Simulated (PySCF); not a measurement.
C₃H₉ClOSi, SMILES [Si@@H](Cl)(COC)C. Atoms are numbered in the order given.

```xyz
15

C      2.8448    -1.0623    -0.4598
O      1.4739    -0.7646    -0.4578
C      0.9641    -0.4277     0.8124
Si    -0.8674     0.0040     0.6093
C     -1.7182    -1.2939    -0.4292
Cl    -1.0186     1.8586    -0.3421
H      3.4531    -0.2012    -0.1164
H      3.1351    -1.3102    -1.4912
H      3.0793    -1.9272     0.1939
H      1.5141     0.4251     1.2636
H      1.0636    -1.2752     1.5283
H     -1.4788     0.1516     1.9599
H     -2.7533    -1.0096    -0.6711
H     -1.1541    -1.4279    -1.3647
H     -1.7340    -2.2580     0.1057
```
Charge 0, spin multiplicity 1.

Geometry optimised at B3LYP-D3(BJ)/def2-SVP. The structure was generated by enumeration; whether it is a known compound was not checked. The values are those of a single conformer.

Calculation: PySCF with PBE/def2-TZVP.

ESP charges are fitted to the potential on shells at 1.4 to 2.0 van der Waals radii. Atomic charges (e):

```tsv
atom	Mulliken	IAO	Löwdin	ESP fit	meta-Löwdin
C1	-0.22	-0.21	-0.38	[?]	-0.13
O2	-0.24	-0.37	0.16	-0.09	-0.36
C3	-0.14	-0.35	-0.47	-0.14	-0.25
Si4	0.39	0.95	-0.01	[?]	0.80
C5	-0.46	-0.74	-0.45	-0.58	-0.60
Cl6	-0.25	-0.32	0.20	[?]	-0.31
H7	0.11	0.12	0.10	0.15	0.10
H8	0.13	0.16	0.12	0.18	0.13
H9	0.10	0.12	0.10	0.14	0.09
H10	0.10	0.13	0.13	[?]	0.11
H11	0.09	0.13	0.12	[?]	0.10
H12	-0.04	-0.13	-0.03	-0.09	-0.10
H13	0.14	0.17	0.13	[?]	0.14
H14	0.15	0.18	0.14	[?]	0.15
H15	0.13	0.16	0.14	[?]	0.14
```

What belongs in the gaps? (An estimate is asked for; the answer gives what the named calculation found.)


- C1, ESP fit: -0.45
- Si4, ESP fit: 0.39
- Cl6, ESP fit: -0.19
- H10, ESP fit: 0.08
- H11, ESP fit: 0.10
- H13, ESP fit: 0.17
- H14, ESP fit: 0.15
- H15, ESP fit: 0.17

Computed Mayer and Wiberg (Löwdin basis) orders of the bonds:
```json
[
 {"bond": "C1–O2", "Mayer": "1.02", "Wiberg": "1.54"},
 {"bond": "O2–C3", "Mayer": "0.98", "Wiberg": "1.50"},
 {"bond": "C3–Si4", "Mayer": "0.97", "Wiberg": "1.11"},
 {"bond": "Si4–C5", "Mayer": "1.02", "Wiberg": "1.24"},
 {"bond": "Si4–Cl6", "Mayer": "1.15", "Wiberg": "1.76"},
 {"bond": "C1–H7", "Mayer": "0.96", "Wiberg": "0.93"},
 {"bond": "C1–H8", "Mayer": "0.96", "Wiberg": "0.93"},
 {"bond": "C1–H9", "Mayer": "0.96", "Wiberg": "0.93"},
 {"bond": "C3–H10", "Mayer": "0.92", "Wiberg": "0.87"},
 {"bond": "C3–H11", "Mayer": "0.91", "Wiberg": "0.87"},
 {"bond": "Si4–H12", "Mayer": "0.92", "Wiberg": "0.89"},
 {"bond": "C5–H13", "Mayer": "0.94", "Wiberg": "0.90"},
 {"bond": "C5–H14", "Mayer": "0.94", "Wiberg": "0.89"},
 {"bond": "C5–H15", "Mayer": "0.94", "Wiberg": "0.89"}
]
```
